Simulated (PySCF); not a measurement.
Mean polarisability (bohr³) of eight compounds of closed-shell metals: PBE beside ωB97X, computed with PySCF for isolated molecules in the bases named; differences from unrounded values. The eight are the first of their class met in an unordered collection, after screening for sound electronic states; none was chosen by its value. Each molecule has one DFT geometry for both levels.

```tsv
molecule	basis	ωB97X	PBE	difference
Al(Cl)(vinyl)(OH) (C2H4AlClO), SMILES [Cl][Al]([CH]=C)[OH]	def2-TZVP	60.8	64.4	3.7
Ga(Cl)2(OH)(OH2) (Cl2GaH3O2), SMILES O.[OH][Ga]([Cl])[Cl] (of its parts, which are bonded in the computed structure), neutral, multiplicity 1	def2-TZVP	57.9	___	___
C₂H₇BeNO, SMILES [OH][Be][N](C)C	def2-TZVP	50.3	54.4	4.1
Ga(F)2(OH)(OH2) (F2GaH3O2), SMILES O.[OH][Ga]([F])[F] (of its parts, which are bonded in the computed structure), neutral, multiplicity 1	def2-TZVP	32.4	___	___
Ga(Me)2(NH2) (C₂H₈GaN), SMILES [CH3][Ga]([CH3])[NH2]	def2-TZVP	60.2	63.9	3.7
Mg(SeH)(GeH3) (GeH₄MgSe), SMILES [Mg]([GeH3])[SeH]	def2-TZVPD	101.3	109.9	8.6
Al(H)(Me)2(OH2) (C2H9AlO), SMILES O.[CH3][AlH][CH3] (of its parts, which are bonded in the computed structure), neutral, multiplicity 1	def2-TZVP	59.5	___	___
C2H7AlClN, SMILES C[CH2][Al]([NH2])[Cl]	def2-TZVP	67.3	71.9	4.7
```

Some entries are withheld; supply them. (The exact figures need the calculation; the answer reports its results.)


- Ga(F)2(OH)(OH2) (F2GaH3O2), SMILES O.[OH][Ga]([F])[F] (of its parts, which are bonded in the computed structure), neutral, multiplicity 1, PBE: 35.5
- Ga(F)2(OH)(OH2) (F2GaH3O2), SMILES O.[OH][Ga]([F])[F] (of its parts, which are bonded in the computed structure), neutral, multiplicity 1, difference: 3.1
- Ga(Cl)2(OH)(OH2) (Cl2GaH3O2), SMILES O.[OH][Ga]([Cl])[Cl] (of its parts, which are bonded in the computed structure), neutral, multiplicity 1, PBE: 62.3
- Ga(Cl)2(OH)(OH2) (Cl2GaH3O2), SMILES O.[OH][Ga]([Cl])[Cl] (of its parts, which are bonded in the computed structure), neutral, multiplicity 1, difference: 4.4
- Al(H)(Me)2(OH2) (C2H9AlO), SMILES O.[CH3][AlH][CH3] (of its parts, which are bonded in the computed structure), neutral, multiplicity 1, PBE: 63.1
- Al(H)(Me)2(OH2) (C2H9AlO), SMILES O.[CH3][AlH][CH3] (of its parts, which are bonded in the computed structure), neutral, multiplicity 1, difference: 3.5

PBE lies below ωB97X in 0 and above it in 8 of the eight; the mean signed difference is 4.5 and the largest 8.6 bohr³.
